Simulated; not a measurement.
Trial structure: CH8OSi2 (intended: SMILES C[SiH2][SiH2]O), positions of C1 and O4 exchanged.

```xyz
12

C      2.0473     0.2305     1.0617
Si    -0.8093    -0.7112    -0.1284
Si     1.3925    -0.4385    -0.3762
O     -1.5996     0.9432     0.2194
H     -2.6939     0.8109     0.3432
H     -1.4032     1.6318    -0.6279
H     -1.1705     1.3692     1.1495
H     -1.0663    -1.6231     0.9958
H     -1.3755    -1.2758    -1.3621
H      1.6450     0.4729    -1.5023
H      2.0197    -1.7413    -0.6442
H      3.0138     0.3313     0.8715
```
Charge 0, spin multiplicity 1.

Level of theory: B3LYP (VWN5)/def2-TZVP, restricted.

After 63 energy evaluations the energy has fallen by 222.9 kcal/mol and it ends as a complex of CH6Si2 + H2O (closest contact H6···H7 2.5 Å), SMILES C1[SiH2][SiH2]1.O. Against the start: No longer counted as bonds: Si2–O4 (1.87 → 3.72 Å), O4–H7 (1.11 → 3.39 Å). Newly counted as bonds: C1–Si2 (3.23 → 1.91 Å), C1–H7 (3.41 → 1.09 Å). The end point (C1): minimum of the loosely bound pieces.

Final geometry:
```xyz
12

C      0.7228     0.2906     0.1959
Si    -0.4462    -1.0557    -0.4922
Si     1.8022    -1.0384    -0.6520
O     -2.3048     1.6668     1.2318
H     -2.5857     2.1270     0.4340
H     -1.4201     1.3353     1.0332
H      0.8243     0.3746     1.2759
H     -1.1539    -1.8761     0.5101
H     -1.3066    -0.6425    -1.6202
H      2.4962    -0.6107    -1.8843
H      2.6589    -1.8418     0.2441
H      0.7128     1.2707    -0.2763
```

Another start of this set ends 58.7 kcal/mol lower at this level (the intended structure, SMILES C[SiH2][SiH2]O; C1). Distances between the pieces and their soft modes are only loosely converged. Bonds are judged by distance (1.2 times the sum of covalent radii, 1.32 for bridging hydrogen, 1.5 where pieces are held stiffly; atoms across a flat four-ring of two O, N, S or halogen bridges, and doubly bridged s-block atoms, are not joined).
